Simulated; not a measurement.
Computed with an electronic-structure code on PBE0-D4/def2-TZVP structures; ΔE is electronic, products minus reactants. CCSD(T)/CBS is the MP2 limit (def2-TZVPP, def2-QZVPP) plus CCSD(T) − MP2 in def2-TZVPP, frozen cores. DFT in def2-TZVPP. HSE06 is defined as in plane-wave codes. Each species was taken in one conformer, which may not be the lowest. Close contacts that the SMILES don't draw, and that count in the energies: H···Al 1.95 Å in `CB[NH][AlH2]`.

Reaction (ligand exchange at the Al–C bond): `F[C@H]1C[C@@H]1[AlH2]` + `CBN` → `CB[NH][AlH2]` + `FC1CC1`

`F[C@H]1C[C@@H]1[AlH2]`:

```xyz
11

F     0.404    2.313    0.634
C     0.310    1.183   -0.129
C     1.262    0.100    0.147
C    -0.218   -0.051    0.542
Al   -1.377   -1.293   -0.378
H     0.029    1.430   -1.147
H     1.960    0.271    0.957
H     1.654   -0.477   -0.682
H    -0.373    0.112    1.605
H    -2.497   -2.113    0.391
H    -1.153   -1.475   -1.941
```

`CBN`:

```xyz
9

C     0.274   -0.743   -0.870
B     0.109   -0.126    0.562
N    -0.464    1.126    0.764
H    -0.247   -1.704   -0.933
H     1.328   -0.968   -1.069
H    -0.093   -0.105   -1.680
H     0.474   -0.722    1.540
H    -0.579    1.539    1.673
H    -0.802    1.704    0.012
```

`CB[NH][AlH2]`:

```xyz
11

C     1.639   -0.302   -0.767
B     0.246   -0.039   -0.116
N    -0.669   -0.821    0.547
Al   -1.787    0.608    0.768
H     2.405    0.336   -0.314
H     1.623   -0.048   -1.832
H     1.957   -1.343   -0.668
H    -0.181    1.156   -0.193
H    -0.557   -1.802    0.732
H    -2.955    0.831   -0.280
H    -1.721    1.425    2.124
```

`FC1CC1`:

Cartesian coordinates in Å:
```
F 0.955 1.057 -1.278
C -0.110 0.591 -0.561
C 0.130 0.202 0.849
C -0.122 -0.848 -0.208
H -1.027 1.095 -0.843
H 1.147 0.297 1.207
H -0.638 0.412 1.582
H 0.733 -1.430 -0.530
H -1.067 -1.376 -0.217
```

(1) Is it downhill or uphill in electronic energy at CCSD(T)/CBS, and by how much? (Estimate.)

(2) What do these levels give: revPBE-D4, CAM-B3LYP-D4, B2PLYP, revPBE, r2SCAN, r2SCAN0, HSE06, CAM-B3LYP, MP2/def2-SVP, CCSD(T)/def2-SVP, CCSD/def2-TZVPP, MP2/def2-QZVPP? (An estimate is asked.)

(3) What do rigid-rotor, harmonic-oscillator terms from PBE0-D4/def2-TZVP frequencies (298.15 K, 1 bar) make of the CCSD(T)/CBS value? (An estimate is asked.)

Largest T1 diagnostic among the species: 0.012.

## Answers

(1) The program gave: Downhill: ΔE = -72.6 kJ/mol.

(2) The program gave: revPBE-D4 -68.6, CAM-B3LYP-D4 -70.4, B2PLYP -70.0, revPBE -67.2, r2SCAN -76.9, r2SCAN0 -76.9, HSE06 -72.1, CAM-B3LYP -70.3, MP2/def2-SVP -76.6, CCSD(T)/def2-SVP -76.4, CCSD/def2-TZVPP -72.1, MP2/def2-QZVPP -72.6 kJ/mol.

(3) The program gave: ΔZPE = +1.2 kJ/mol, ΔH = -73.2 kJ/mol, ΔS = -14 J/(mol·K), ΔG = -69.1 kJ/mol.

Leaving LDA and LC-ωPBE aside and taking each functional with its dispersion term where it has one, the values, not all of them listed here, spread over 11.5 kJ/mol, from r2SCAN-D4 to BLYP-D4. LDA lies −8.0 kJ/mol from PBE without D4. In def2-TZVPP, CCSD(T) changes the Hartree–Fock value by −6.4 kJ/mol (the triples alone add −0.8 kJ/mol) and MP2 changes it by −6.0 kJ/mol.

Wall-clock times of runs on species here (9 to 11 atoms): BLYP-D4/def2-TZVPP single point (4 runs), 1.2 to 2.6 s each; CCSD(T)/def2-SVP single point (4 runs), 1.4 to 3.7 s each; CAM-B3LYP-D4/def2-TZVPP single point (4 runs), 2.2 to 4.2 s each; B3LYP-D4/def2-TZVPP single point (4 runs), 2.5 to 5.5 s each; PBE0-D4/def2-TZVP relaxation (4 runs), 11 to 29 s each; PBE0-D4/def2-TZVP vibrational analysis (4 runs), 61 s to 2.8 min each. They ran on 2 to 4 threads of Arm Neoverse V2 (where recorded). Some hosts were shared, and the program was a development build.
